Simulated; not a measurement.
A set of 12 reactions (ligand exchange), with CCSD(T)/CBS values in kJ/mol:

| reaction | ΔE |
| --- | --- |
| `[SiH3][SnH2][CH2]Cl` + `[OH][AlH2]` → `[AlH2][O][SnH2][SiH3]` + `CCl` | -53.4 |
| `OC[SiH]1BO1` + H₂S → `S[SiH]1BO1` + CH₃OH | -80.5 |
| `C[CH2][AlH][TeH]` + `O[SiH3]` → `C[CH2][AlH][O][SiH3]` + H₂Te | -34.0 |
| `[CH3][AlH][O]BN` + `B[SeH]` → `B[Se][AlH][CH3]` + `NBO` | 14.6 |
| `C[SiH](N)[SiH2]N` + H₂Se → `C[SiH](N)[SeH]` + `N[SiH3]` | -84.3 |
| `[CH3][Al]([NH2])[CH]=O` + H₂S → `[CH3][Al]([NH2])[SH]` + `C=O` | -131.7 |
| `B[SiH2]N[SiH2]F` + CH₃OH → `CO[SiH2]N[SiH2]F` + BH₃ | -132.9 |
| `[OH][Ti]([OH])([Cl])[Cl]` + NH₃ → `[NH2][Ti]([OH])([Cl])[Cl]` + H₂O | 43.9 |
| `CC[SiH2]CS` + HBr → `CC[SiH2]Br` + CH₃SH | -102.5 |
| `FBO[SiH2][SiH3]` + `OCF` → `FCO[SiH2][SiH3]` + `OBF` | 5.5 |
| `C[Se][GaH2]` + PH₃ → `C[Se]P` + `[GaH3]` | 101.0 |
| `CS[SiH2]I` + HCl → `Cl[SiH2]I` + CH₃SH | -26.3 |

Isolated molecules relaxed with PBE0-D4/def2-TZVP; ΔE leaves out vibrations. CCSD(T)/CBS adds triple-zeta CCSD(T) − MP2 to the extrapolated MP2 energy (def2 sets, frozen cores). This one scheme is used for every species. DFT in def2-TZVPP. B3LYP here is the variant with VWN-RPA as its local correlation; programs differ in this. def2 core potentials past Kr. For Br, Ga, I, Se, Sn, Te, Ti outer-core shells are correlated without core-valence functions, which leaves a few kJ/mol of doubt a bond. Scalar relativity is left out up to krypton. One conformer a species, not always the lowest. Close contacts that the SMILES don't draw, and that count in the energies: H···Al 1.94 Å in `B[Se][AlH][CH3]`.

Question: Give the mean, mean absolute and largest difference (level minus CCSD(T)/CBS, kJ/mol) for: r2SCAN-D4, PBE0-D4, B3LYP-D4, ωB97X-V, B2PLYP, PBE, r2SCAN, PBE0, HF/def2-TZVPP, CCSD/def2-TZVPP, HF/def2-QZVPP, SCS-MP2/def2-QZVPP, HF/CBS(def2), CCSD/CBS(def2). (Best estimate.)

Answer: the program gave:
```
             level  mean  mean absolute  largest
         r2SCAN-D4   1.0            3.3     11.0
           PBE0-D4   2.5            5.1     17.8
          B3LYP-D4   1.5            5.3     17.4
           ωB97X-V   0.9            4.7      9.5
            B2PLYP  -0.7            5.1     16.1
               PBE   4.4            7.2     25.7
            r2SCAN   0.7            3.5     11.6
              PBE0   1.7            5.1     16.9
     HF/def2-TZVPP  -6.8           16.6     42.0
   CCSD/def2-TZVPP   0.5            3.6     12.2
     HF/def2-QZVPP  -7.4           17.5     43.4
SCS-MP2/def2-QZVPP  -3.0            4.8    -13.4
      HF/CBS(def2)  -7.5           17.6     43.6
    CCSD/CBS(def2)  -0.8            2.3      6.9
```

The largest T1 diagnostic in the set is 0.024, for `[NH2][Ti]([OH])([Cl])[Cl]` (customary mark 0.02).

CCSD(T)/CBS is a level of theory with its own doubt, and the functionals carry their triple-zeta basis error, so these figures describe this set and don't rank the functionals.

Wall-clock times of runs on species here (2 to 15 atoms): PBE0-D4/def2-TZVPP single point (45 runs), 0.2 to 6.5 s each on 2 to 4 threads, plus one NVIDIA H100 GPU for 3 of the runs; r2SCAN-D4/def2-TZVPP single point (45 runs), 0.45 to 9.5 s each on 2 to 4 threads, plus one NVIDIA H100 GPU for 3 of the runs; wB97X-V/def2-TZVPP single point (45 runs), 0.45 to 17 s each on 2 to 4 threads, plus one NVIDIA H100 GPU for 3 of the runs; CCSD(T)/def2-QZVPP single point (20 runs), 0.95 s to 3.2 min each on 2 to 4 threads, plus one NVIDIA H100 GPU for 2 of the runs; PBE0-D4/def2-TZVP relaxation (45 runs), 0.6 s to 3.3 min each on 2 to 4 threads, plus one NVIDIA H100 GPU for 3 of the runs; PBE0-D4/def2-TZVP vibrational analysis (33 runs), 0.8 s to 3.5 min each on 2 to 4 threads. They ran on various AMD EPYC, Arm Neoverse and Intel Xeon processors (where recorded). Some hosts and some GPUs were shared, so the times are rough. The program was a development build.
